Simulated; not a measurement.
The numbers below are computed, except where a source is named.
Rg I, 111 electrons, occupied as [Rn] 5f14 6d10 7s1 (a chosen configuration; the ground configuration is not known).

Level of theory: Dirac Kohn-Sham, PBE, spin-unpolarised, spherical densities, finite nucleus; Fermi nuclear charge, rms radius 6.05 fm (estimated from 0.836 A^(1/3) + 0.57 fm) (a radial shooting solver on a logarithmic mesh with Libxc functionals).

Energy parts (hartree):
part                        energy
total                  -46197.3917
kinetic                 65257.2974
electron-nucleus      -127313.3543
Hartree                 16549.0321
exchange-correlation     -690.3670

Orbitals (lengths in bohr, moments of r in powers of bohr):
orbital	occ.	eigenvalue (hartree)	<r^4>	<1/r>
1s1/2	2	-6861.540	6.627e-08	181.6
2s1/2	2	-1387.463	7.993e-06	48.51
2p1/2	2	-1352.162	4.174e-06	49.16
2p3/2	4	-973.6840	0.00001222	28.44
3s1/2	2	-370.4166	0.0002878	17.03
3p1/2	2	-352.9378	0.0002320	17.09
3p3/2	4	-261.6650	0.0005028	11.58
3d3/2	4	-233.9985	0.0003030	11.48
3d5/2	6	-218.2159	0.0003688	10.64
4s1/2	2	-104.9370	0.005420	7.246
4p1/2	2	-96.36407	0.005220	7.176
4p3/2	4	-70.47402	0.01015	5.303
4d3/2	4	-57.06468	0.009653	5.135
4d5/2	6	-52.84035	0.01134	4.837
4f5/2	6	-35.23169	0.009365	4.622
4f7/2	8	-33.99427	0.01009	4.511
5s1/2	2	-26.71470	0.07947	3.340
5p1/2	2	-22.89909	0.08696	3.240
5p3/2	4	-15.55853	0.1687	2.514
5d3/2	4	-9.98304	0.2264	2.309
5d5/2	6	-8.93779	0.2690	2.186
5f5/2	6	-2.40765	0.6319	1.801
5f7/2	8	-2.19366	0.7021	1.753
6s1/2	2	-4.58390	1.452	1.470
6p1/2	2	-3.23665	1.982	1.356
6p3/2	4	-1.76970	4.800	1.037
6d3/2	4	-0.30021	24.90	0.7435
6d5/2	6	-0.20012	40.70	0.6744
7s1/2	1	-0.30836	92.75	0.4980
7p1/2	0	-0.08668	427.1	0.3613

The highest occupied level is 6d5/2 at -5.446 eV. The electron density at the nucleus is 3.199e+07 e/bohr^3. The density falls to 0.001 e/bohr^3 at r = 4.37 bohr. Summed over all electrons, <r^2> = 78.87 bohr^2, which gives a Langevin (diamagnetic) susceptibility term of -62.5 x 10^-6 cm^3/mol.

The run behind this took 0.31 s of wall time on one thread (processor not recorded).
